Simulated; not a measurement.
Cost and result up the ladder for Cu(nacnacMe)(PH3) (C7H16CuN2P) (27 atoms). The state is a singlet with charge 0. Geometry: r2SCAN-D4/def2-SVP.

```xyz
27

Cu   -0.356    1.352    0.129
N    -0.550   -0.064    1.414
C    -1.119    0.156    2.728
C    -0.145   -1.292    1.088
C    -0.289   -2.410    2.096
C     0.424   -1.640   -0.160
C     0.683   -0.845   -1.302
C     1.301   -1.552   -2.488
N     0.414    0.459   -1.387
C     0.728    1.155   -2.620
H    -2.018   -0.462    2.921
H    -1.419    1.209    2.823
H    -0.405   -0.058    3.549
H     0.254   -2.180    3.028
H    -1.345   -2.557    2.379
H     0.095   -3.359    1.701
H     0.705   -2.690   -0.260
H     1.486   -2.611   -2.271
H     2.257   -1.086   -2.777
H     0.645   -1.492   -3.373
H     0.223    0.721   -3.505
H     1.813    1.163   -2.846
H     0.404    2.202   -2.539
P    -0.843    3.418    0.353
H    -1.814    3.906    1.285
H    -1.312    4.234   -0.725
H     0.184    4.322    0.760
```

The program on 2 threads of AMD EPYC 7R13 on a shared host and a share (18 GiB) of an NVIDIA H100 80GB HBM3. Times are rough, and most runs start from the orbitals of an earlier one. ωB97M-V/def2-TZVP serves as the yardstick here, not as an exact answer. Differences are given only for rows in sets of like size (and for xTB, whose basis is part of the method), since another set adds its own error. Binding counts from free atoms at the same level (Cu doublet, N quartet, C triplet, H doublet, P quartet; other spins of the atoms weren't run), without zero-point energy or a counterpoise term.

Correlated methods freeze 23 core orbitals. The rows differ in basis, and correlated rows in double-zeta sets carry the largest basis error. Single mean-field runs in def2-TZVP are fitted with def2-universal-jkfit.

Correlated methods converge slowly with the basis, most of all in double-zeta sets.

```json
{"level": "PBE-D4/def2-SVP", "functions": "255", "wall time": "3 s", "binding energy per atom (eV)": "4.18", "difference from ωB97M-V/def2-TZVP (eV)": "–", "remarks": "–"}
{"level": "PBE-D4/def2-TZVP (with forces)", "functions": "457", "wall time": "3 s", "binding energy per atom (eV)": "4.12", "difference from ωB97M-V/def2-TZVP (eV)": "0.11", "remarks": "–"}
{"level": "BHLYP-D4/def2-TZVP", "functions": "457", "wall time": "3 s", "binding energy per atom (eV)": "3.88", "difference from ωB97M-V/def2-TZVP (eV)": "-0.13", "remarks": "–"}
{"level": "BLYP-D4/def2-TZVP", "functions": "457", "wall time": "3.1 s", "binding energy per atom (eV)": "4.02", "difference from ωB97M-V/def2-TZVP (eV)": "0.01", "remarks": "–"}
{"level": "MP2/def2-TZVP", "functions": "457", "wall time": "3.2 s", "binding energy per atom (eV)": "3.91", "difference from ωB97M-V/def2-TZVP (eV)": "-0.10", "remarks": "test for broken spin undecided"}
{"level": "PBE0-D4/def2-TZVP", "functions": "457", "wall time": "3.2 s", "binding energy per atom (eV)": "4.03", "difference from ωB97M-V/def2-TZVP (eV)": "0.02", "remarks": "–"}
{"level": "r2SCAN-D4/def2-TZVP (with forces)", "functions": "457", "wall time": "3.8 s", "binding energy per atom (eV)": "4.03", "difference from ωB97M-V/def2-TZVP (eV)": "0.02", "remarks": "–"}
{"level": "PBE0-D4/def2-SVP", "functions": "255", "wall time": "3.8 s", "binding energy per atom (eV)": "4.09", "difference from ωB97M-V/def2-TZVP (eV)": "–", "remarks": "–"}
{"level": "ωB97M-V/def2-TZVP", "functions": "457", "wall time": "6.5 s", "binding energy per atom (eV)": "4.01", "difference from ωB97M-V/def2-TZVP (eV)": "0.00", "remarks": "–"}
{"level": "CCSD(T)/def2-SVP", "functions": "255", "wall time": "12 s", "binding energy per atom (eV)": "3.82", "difference from ωB97M-V/def2-TZVP (eV)": "–", "remarks": "test for broken spin undecided"}
```
